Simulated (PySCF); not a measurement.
## Relativistic terms along the 18-electron series

Hartree-Fock calculated with PySCF 2.14 for the closed shells 1s1/2, 2s1/2, 2p1/2, 2p3/2, 3s1/2, 3p1/2, 3p3/2, each ion in its own even-tempered s, p basis with a Gaussian nucleus. DC is four-component Dirac-Coulomb; Gaunt and Breit enter at first order (for levels, after relaxing the spinors in their mean field); X2C-1e keeps the bare 1/r₁₂; QED is absent.

Interval 4p3/2 − 4p1/2 (empty levels) in eV:

```json
{"ion": "K+", "bare X2C-1e": "0.006756", "screened X2C-1e": "0.006041", "DC": "0.005835", "DC+Breit": "0.005626", "bare/DC+Breit": "1.201", "screened/DC+Breit": "1.074"}
{"ion": "Co(9+)", "bare X2C-1e": "0.6175", "screened X2C-1e": "0.5713", "DC": "0.5634", "DC+Breit": "0.5493", "bare/DC+Breit": "1.124", "screened/DC+Breit": "1.040"}
{"ion": "Kr(18+)", "bare X2C-1e": "3.571", "screened X2C-1e": "3.369", "DC": "3.341", "DC+Breit": "3.278", "bare/DC+Breit": "1.089", "screened/DC+Breit": "1.028"}
{"ion": "Tc(25+)", "bare X2C-1e": "9.196", "screened X2C-1e": "8.755", "DC": "8.704", "DC+Breit": "8.565", "bare/DC+Breit": "1.074", "screened/DC+Breit": "1.022"}
{"ion": "Pm(43+)", "bare X2C-1e": "52.51", "screened X2C-1e": "50.68", "DC": "50.58", "DC+Breit": "49.98", "bare/DC+Breit": "1.051", "screened/DC+Breit": "1.014"}
{"ion": "Dy(48+)", "bare X2C-1e": "77.13", "screened X2C-1e": "74.61", "DC": "74.51", "DC+Breit": "73.69", "bare/DC+Breit": "1.047", "screened/DC+Breit": "1.012"}
{"ion": "Lu(53+)", "bare X2C-1e": "110.1", "screened X2C-1e": "106.8", "DC": "106.7", "DC+Breit": "105.6", "bare/DC+Breit": "1.043", "screened/DC+Breit": "1.011"}
{"ion": "Pt(60+)", "bare X2C-1e": "174.8", "screened X2C-1e": "169.8", "DC": "169.9", "DC+Breit": "168.2", "bare/DC+Breit": "1.039", "screened/DC+Breit": "1.009"}
{"ion": "Ra(70+)", "bare X2C-1e": "319.8", "screened X2C-1e": "311.3", "DC": "311.9", "DC+Breit": "309.1", "bare/DC+Breit": "1.035", "screened/DC+Breit": "1.007"}
```

**Question.** Estimate the missing row, Cs(37+).

**Answer.** The calculation gives bare X2C-1e 31.62; screened X2C-1e 30.41; DC 30.32; DC+Breit 29.93; bare/DC+Breit 1.056; screened/DC+Breit 1.016.

The bare one-electron operator overshoots most at low Z (ratio 1.20 for K+, 1.03 for Ra(70+)), because the two-electron spin-orbit terms, set mainly by the inner electrons, fall against the nuclear term as σ/Z; here (ratio − 1) × Z is 3.8 for the first ion and 3.1 for the last. From Z = 27 to 88 the DC+Breit interval grows as Z to the power 5.36.

Time and hardware: 10 timed runs behind this needed 1.8 to 3.8 min of wall time each (median 2.7 min), on one thread of various AMD EPYC, Arm Neoverse and Intel Xeon processors. The hosts were shared with other jobs, which can slow a run.
